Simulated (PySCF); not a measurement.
Computed with ωB97X-D3(BJ)/def2-TZVP // B3LYP-D3(BJ)/def2-TZVP (PySCF).

```python
import json, numpy as np
from pyscf import gto, dft
from fastk import lowrank_exchange
atoms = """
B      1.923292    -0.053545     0.445928
B      0.621069    -0.978440     0.082866
C     -0.840862    -0.512540    -0.233132
C     -1.143918     0.987880    -0.199026
H      2.673474     0.351383    -0.394387
H      2.213311     0.226837     1.572915
H      0.811480    -2.168253     0.052331
H     -1.099840    -0.936216    -1.214617
H     -1.505358    -1.056770     0.453375
H     -0.938387     1.407548     0.788339
H     -0.526001     1.529719    -0.918689
H     -2.188259     1.202397    -0.435903
"""
def scf(charge, spin, dm0=None):
    mol = gto.M(atom=atoms, basis='def2-tzvp', ecp={}, charge=charge, spin=spin, verbose=4, max_memory=3780)
    mf = dft.KS(mol, xc='wb97x-d3bj').density_fit(auxbasis="def2-universal-jkfit")
    mf.grids.level = 3
    mf.conv_tol = 1e-8
    mf.max_cycle = 60
    mf.kernel(dm0)
    if not mf.converged:
        mf = mf.newton().run(mf.mo_coeff, mf.mo_occ).undo_soscf()
    return mf
mf = scf(0, 0)
lowrank_exchange(mf)  # same exchange matrices as the stock routine, built faster for response steps
e, occ = np.ravel(mf.mo_energy), np.ravel(mf.mo_occ)
ev = 27.211386245988
occupied, empty = np.sort(e[occ > 0]) * ev, np.sort(e[occ == 0]) * ev
print("highest occupied levels (eV):", np.round(occupied[-6:], 3))
print("lowest empty levels (eV):", np.round(empty[:6], 3))
res = dict(converged=bool(mf.converged), energy=mf.e_tot, dispersion=float(mf.get_dispersion()) if mf.do_disp() else 0.0, nlc=bool(mf.do_nlc()), nao=mf.mol.nao, cycles=mf.cycles,
           occupied=occupied[-8:].tolist(), empty=empty[:8].tolist(), dipole=mf.dip_moment().tolist(), s2=float(mf.spin_square()[0]),
           mulliken=mf.mulliken_pop(verbose=3)[1].tolist(), meta_lowdin=mf.mulliken_meta(verbose=3)[1].tolist())
mf.grids = dft.gen_grid.Grids(mf.mol).set(level=1).build()  # coarser grid for the response steps
for singlet, n in ((True, 6), (False, 3)):
    td = mf.TDA(); td.singlet = singlet; td.nstates = n; td.conv_tol = 1e-4; td.kernel(); td.analyze(verbose=3)
    res["singlets" if singlet else "triplets"] = dict(e=(td.e * ev).tolist(), converged=np.ravel(td.converged).tolist(), f=td.oscillator_strength().tolist() if singlet else None)
dm = mf.make_rdm1()
res["vertical"] = []
for charge, spin in [(1, 1)]:
    ion = scf(charge, spin, np.array([dm / 2, dm / 2]) if dm.ndim == 2 else dm.sum(0))
    res["vertical"].append(dict(charge=charge, spin=spin, energy=ion.e_tot, converged=bool(ion.converged), s2=float(ion.spin_square()[0]), homo=float(np.ravel(ion.mo_energy)[np.ravel(ion.mo_occ) > 0].max() * ev)))
json.dump(res, open("result.json", "w"))
```

Output (fastk is a local helper that only speeds up exchange builds; the second block of atomic charges is the meta-Löwdin one):

```
nuclear repulsion = 97.9143173780263
number of shells = 76
number of NR pGTOs = 248
number of NR cGTOs = 172
basis = def2-tzvp
ecp = {}

******** <class 'pyscf.df.df_jk.DFRKS'> ********
method = DFRKS
initial guess = minao
damping factor = 0
level_shift factor = 0
DIIS = <class 'pyscf.scf.diis.CDIIS'>
diis_start_cycle = 1
diis_space = 8
diis_damp = 0
SCF conv_tol = 1e-08
SCF conv_tol_grad = None
SCF max_cycles = 60
direct_scf = False
XC library pyscf.dft.libxc version 7.1.2
    S. Lehtola, C. Steigemann, M. J. T. Oliveira, and M. A. L. Marques,  SoftwareX 7, 1–5 (2018)
XC functionals = wb97x-d3bj
    N. Mardirossian and M. Head-Gordon,  Phys. Chem. Chem. Phys. 16, 9904–9924 (2014)
radial grids:
    Treutler-Ahlrichs [JCP 102, 346 (1995); DOI:10.1063/1.469408] (M4) radial grids

becke partition: Becke, JCP 88, 2547 (1988); DOI:10.1063/1.454033
grids dens level: 3
symmetrized grids: False
small_rho_cutoff = 0
Initial guess from minao.
tot grids = 134792
******** <class 'pyscf.df.df.DF'> ********
auxbasis = def2-universal-jkfit
Create RSH-DF object <pyscf.df.df.DF object at 0x14141b119990> for omega=0.3
******** <class 'pyscf.df.df.DF'> ********
auxbasis = auxmol.basis = def2-universal-jkfit
Calc dispersion correction with DFTD3.
Parameters: xc=wb97x, version=d3bj, atm=False
init E= -130.98754560731
  HOMO = -0.295957600466703  LUMO = -0.0751886289225554  gap/eV = 6.00743
cycle= 1 E= -130.796119920278  delta_E= 0.191  |g|= 0.216  |ddm|= 2.23
  HOMO = -0.377514559106043  LUMO = 0.0212991172948271  gap/eV = 10.85227
cycle= 2 E= -130.811299753447  delta_E= -0.0152  |g|= 0.0963  |ddm|= 0.317
  HOMO = -0.387384639706067  LUMO = 0.0214878981100126  gap/eV = 11.12599
cycle= 3 E= -130.81363613567  delta_E= -0.00234  |g|= 0.0394  |ddm|= 0.0921
  HOMO = -0.385994490164986  LUMO = 0.022617617089397  gap/eV = 11.11890
cycle= 4 E= -130.814106160952  delta_E= -0.00047  |g|= 0.00333  |ddm|= 0.0424
  HOMO = -0.386021036250678  LUMO = 0.0226518999412382  gap/eV = 11.12056
cycle= 5 E= -130.814112988001  delta_E= -6.83e-06  |g|= 0.00132  |ddm|= 0.00689
  HOMO = -0.386110874402728  LUMO = 0.02269421983523  gap/eV = 11.12415
cycle= 6 E= -130.814113697181  delta_E= -7.09e-07  |g|= 0.000337  |ddm|= 0.00187
  HOMO = -0.386107862371897  LUMO = 0.0227124433247604  gap/eV = 11.12457
cycle= 7 E= -130.814113780424  delta_E= -8.32e-08  |g|= 0.000134  |ddm|= 0.000676
  HOMO = -0.386105096565288  LUMO = 0.0227055015085248  gap/eV = 11.12430
cycle= 8 E= -130.814113796109  delta_E= -1.57e-08  |g|= 4.45e-05  |ddm|= 0.00028
  HOMO = -0.386110943941446  LUMO = 0.0227044849157323  gap/eV = 11.12443
cycle= 9 E= -130.814113798982  delta_E= -2.87e-09  |g|= 1.57e-05  |ddm|= 0.000106
  HOMO = -0.386107681480148  LUMO = 0.0227060044696725  gap/eV = 11.12439
Extra cycle  E= -130.814113799305  delta_E= -3.23e-10  |g|= 8.76e-06  |ddm|= 3.05e-05
converged SCF energy = -130.814113799305
highest occupied levels (eV): [-14.473 -12.999 -12.478 -12.253 -11.403 -10.507]
lowest empty levels (eV): [0.618 1.159 2.904 3.657 4.189 4.347]
Calc dispersion correction with DFTD3.
Parameters: xc=wb97x, version=d3bj, atm=False
Dipole moment(X, Y, Z, Debye): -0.67775,  0.02207, -0.16061
 ** Mulliken atomic charges  **
charge of    0B =     -0.09720
charge of    1B =      0.01687
charge of    2C =     -0.23212
charge of    3C =     -0.33284
charge of    4H =      0.02651
charge of    5H =      0.02652
charge of    6H =      0.01819
charge of    7H =      0.11743
charge of    8H =      0.11741
charge of    9H =      0.11243
charge of   10H =      0.11223
charge of   11H =      0.11457
 ** Mulliken atomic charges  **
charge of    0B =     -0.07440
charge of    1B =      0.04171
charge of    2C =     -0.28299
charge of    3C =     -0.31856
charge of    4H =      0.02879
charge of    5H =      0.02879
charge of    6H =      0.01691
charge of    7H =      0.12495
charge of    8H =      0.12439
charge of    9H =      0.10270
charge of   10H =      0.10259
charge of   11H =      0.10512
tot grids = 40496

******** <class 'pyscf.tdscf.rks.TDA'> for <class 'pyscf.df.df_jk.DFRKS'> ********
nstates = 6 singlet
deg_eia_thresh = 1.000e-03
wfnsym = None
conv_tol = 0.0001
eigh lindep = 1e-12
eigh level_shift = 0
eigh max_cycle = 100

Excitation energies (eV)
[4.94660508 5.38613598 6.24865028 6.38484126 7.2396656  8.39359934]

** Singlet excitation energies and oscillator strengths **
Excited State   1:      4.94661 eV    250.65 nm  f=0.0050
Excited State   2:      5.38614 eV    230.19 nm  f=0.0022
Excited State   3:      6.24865 eV    198.42 nm  f=0.0001
Excited State   4:      6.38484 eV    194.19 nm  f=0.0008
Excited State   5:      7.23967 eV    171.26 nm  f=0.0697
Excited State   6:      8.39360 eV    147.71 nm  f=0.2589

******** <class 'pyscf.tdscf.rks.TDA'> for <class 'pyscf.df.df_jk.DFRKS'> ********
nstates = 3 triplet
deg_eia_thresh = 1.000e-03
wfnsym = None
conv_tol = 0.0001
eigh lindep = 1e-12
eigh level_shift = 0
eigh max_cycle = 100

Excitation energies (eV)
[4.25872284 4.70702388 5.65785658]

** Triplet excitation energies and oscillator strengths **
Excited State   1:      4.25872 eV    291.13 nm  f=0.0000
Excited State   2:      4.70702 eV    263.40 nm  f=0.0000
Excited State   3:      5.65786 eV    219.14 nm  f=0.0000

nuclear repulsion = 97.9143173780263
number of shells = 76
number of NR pGTOs = 248
number of NR cGTOs = 172
basis = def2-tzvp
ecp = {}

******** <class 'pyscf.df.df_jk.DFUKS'> ********
method = DFUKS
initial guess = minao
damping factor = 0
level_shift factor = 0
DIIS = <class 'pyscf.scf.diis.CDIIS'>
diis_start_cycle = 1
diis_space = 8
diis_damp = 0
SCF conv_tol = 1e-08
SCF conv_tol_grad = None
SCF max_cycles = 60
direct_scf = False
number electrons alpha = 15  beta = 14
XC library pyscf.dft.libxc version 7.1.2
    S. Lehtola, C. Steigemann, M. J. T. Oliveira, and M. A. L. Marques,  SoftwareX 7, 1–5 (2018)
XC functionals = wb97x-d3bj
    N. Mardirossian and M. Head-Gordon,  Phys. Chem. Chem. Phys. 16, 9904–9924 (2014)
radial grids:
    Treutler-Ahlrichs [JCP 102, 346 (1995); DOI:10.1063/1.469408] (M4) radial grids

becke partition: Becke, JCP 88, 2547 (1988); DOI:10.1063/1.454033
grids dens level: 3
symmetrized grids: False
small_rho_cutoff = 0
tot grids = 134792
******** <class 'pyscf.df.df.DF'> ********
auxbasis = def2-universal-jkfit
Create RSH-DF object <pyscf.df.df.DF object at 0x1413f159cd50> for omega=0.3
******** <class 'pyscf.df.df.DF'> ********
auxbasis = auxmol.basis = def2-universal-jkfit
Calc dispersion correction with DFTD3.
Parameters: xc=wb97x, version=d3bj, atm=False
init E= -130.814113799305
  alpha nocc = 15  HOMO = -0.386109042568197  LUMO = 0.0227052656455389
  beta  nocc = 14  HOMO = -0.41906308072884  LUMO = -0.386109042568197

WARN: HOMO -0.386109042568197 >= LUMO -0.386109042568197

cycle= 1 E= -130.385950050531  delta_E= 0.428  |g|= 0.225  |ddm|= 0.436
  alpha nocc = 15  HOMO = -0.661879926839013  LUMO = -0.271176373159185
  beta  nocc = 14  HOMO = -0.66110961869319  LUMO = -0.468106375697317
  HOMO = -0.661109618693  LUMO = -0.468106375697  gap/eV = 5.25189
cycle= 2 E= -130.419815855363  delta_E= -0.0339  |g|= 0.118  |ddm|= 0.337
  alpha nocc = 15  HOMO = -0.644243819661252  LUMO = -0.210422469997624
  beta  nocc = 14  HOMO = -0.63738852011104  LUMO = -0.395408565069676
  HOMO = -0.637388520111  LUMO = -0.39540856507  gap/eV = 6.58461
cycle= 3 E= -130.428565558403  delta_E= -0.00875  |g|= 0.0163  |ddm|= 0.0912
  alpha nocc = 15  HOMO = -0.640126267203891  LUMO = -0.204901806866123
  beta  nocc = 14  HOMO = -0.633609066975862  LUMO = -0.386110540088172
  HOMO = -0.633609066976  LUMO = -0.386110540088  gap/eV = 6.73478
cycle= 4 E= -130.428876464008  delta_E= -0.000311  |g|= 0.00613  |ddm|= 0.0319
  alpha nocc = 15  HOMO = -0.640856975735882  LUMO = -0.20513994587125
  beta  nocc = 14  HOMO = -0.634226245554099  LUMO = -0.384778838470687
  HOMO = -0.634226245554  LUMO = -0.384778838471  gap/eV = 6.78781
cycle= 5 E= -130.428956771773  delta_E= -8.03e-05  |g|= 0.00367  |ddm|= 0.0111
  alpha nocc = 15  HOMO = -0.640307084035561  LUMO = -0.205649061060053
  beta  nocc = 14  HOMO = -0.633827994330545  LUMO = -0.384524146328001
  HOMO = -0.633827994331  LUMO = -0.384524146328  gap/eV = 6.78390
cycle= 6 E= -130.428989469565  delta_E= -3.27e-05  |g|= 0.00192  |ddm|= 0.00569
  alpha nocc = 15  HOMO = -0.640633810799566  LUMO = -0.205910646652955
  beta  nocc = 14  HOMO = -0.634162288440323  LUMO = -0.384421583745812
  HOMO = -0.63416228844  LUMO = -0.384421583746  gap/eV = 6.79579
cycle= 7 E= -130.42900869183  delta_E= -1.92e-05  |g|= 0.00119  |ddm|= 0.00478
  alpha nocc = 15  HOMO = -0.640624071838265  LUMO = -0.206215534945435
  beta  nocc = 14  HOMO = -0.634120078576677  LUMO = -0.384369167060687
  HOMO = -0.634120078577  LUMO = -0.384369167061  gap/eV = 6.79607
cycle= 8 E= -130.429019541474  delta_E= -1.08e-05  |g|= 0.000736  |ddm|= 0.00447
  alpha nocc = 15  HOMO = -0.640682204580453  LUMO = -0.206227061487218
  beta  nocc = 14  HOMO = -0.634081847707293  LUMO = -0.384354931899267
  HOMO = -0.634081847707  LUMO = -0.384354931899  gap/eV = 6.79542
cycle= 9 E= -130.429023717472  delta_E= -4.18e-06  |g|= 0.000507  |ddm|= 0.00258
  alpha nocc = 15  HOMO = -0.64076682394258  LUMO = -0.206244187841771
  beta  nocc = 14  HOMO = -0.634032038478941  LUMO = -0.384332021027518
  HOMO = -0.634032038479  LUMO = -0.384332021028  gap/eV = 6.79468
cycle= 10 E= -130.429026958204  delta_E= -3.24e-06  |g|= 0.000367  |ddm|= 0.00291
  alpha nocc = 15  HOMO = -0.640890774197963  LUMO = -0.206202658806033
  beta  nocc = 14  HOMO = -0.634009360856452  LUMO = -0.384306334046286
  HOMO = -0.634009360856  LUMO = -0.384306334046  gap/eV = 6.79477
cycle= 11 E= -130.429028563344  delta_E= -1.61e-06  |g|= 0.000238  |ddm|= 0.00226
  alpha nocc = 15  HOMO = -0.641035743906388  LUMO = -0.206124446143387
  beta  nocc = 14  HOMO = -0.634027749037802  LUMO = -0.384306647405527
  HOMO = -0.634027749038  LUMO = -0.384306647406  gap/eV = 6.79526
cycle= 12 E= -130.429029300322  delta_E= -7.37e-07  |g|= 0.000136  |ddm|= 0.00175
  alpha nocc = 15  HOMO = -0.641131249500158  LUMO = -0.206079625101222
  beta  nocc = 14  HOMO = -0.634042932664344  LUMO = -0.384305682072206
  HOMO = -0.634042932664  LUMO = -0.384305682072  gap/eV = 6.79570
cycle= 13 E= -130.429029518697  delta_E= -2.18e-07  |g|= 5.86e-05  |ddm|= 0.00113
  alpha nocc = 15  HOMO = -0.641173218477409  LUMO = -0.206041543497462
  beta  nocc = 14  HOMO = -0.63405517592386  LUMO = -0.384302748699398
  HOMO = -0.634055175924  LUMO = -0.384302748699  gap/eV = 6.79611
cycle= 14 E= -130.429029543085  delta_E= -2.44e-08  |g|= 2.14e-05  |ddm|= 0.000394
  alpha nocc = 15  HOMO = -0.641172822782138  LUMO = -0.206042610103128
  beta  nocc = 14  HOMO = -0.634054743166969  LUMO = -0.384303791210314
  HOMO = -0.634054743167  LUMO = -0.38430379121  gap/eV = 6.79607
cycle= 15 E= -130.429029544225  delta_E= -1.14e-09  |g|= 1.17e-05  |ddm|= 6.16e-05
  alpha nocc = 15  HOMO = -0.641176119033805  LUMO = -0.20603943513619
  beta  nocc = 14  HOMO = -0.634056638485803  LUMO = -0.384302944407114
  HOMO = -0.634056638486  LUMO = -0.384302944407  gap/eV = 6.79614
Extra cycle  E= -130.429029544442  delta_E= -2.17e-10  |g|= 7.32e-06  |ddm|= 1.61e-05
converged SCF energy = -130.429029544442  <S^2> = 0.75433652  2S+1 = 2.0043318
```

Cost: very roughly 80 core-seconds.
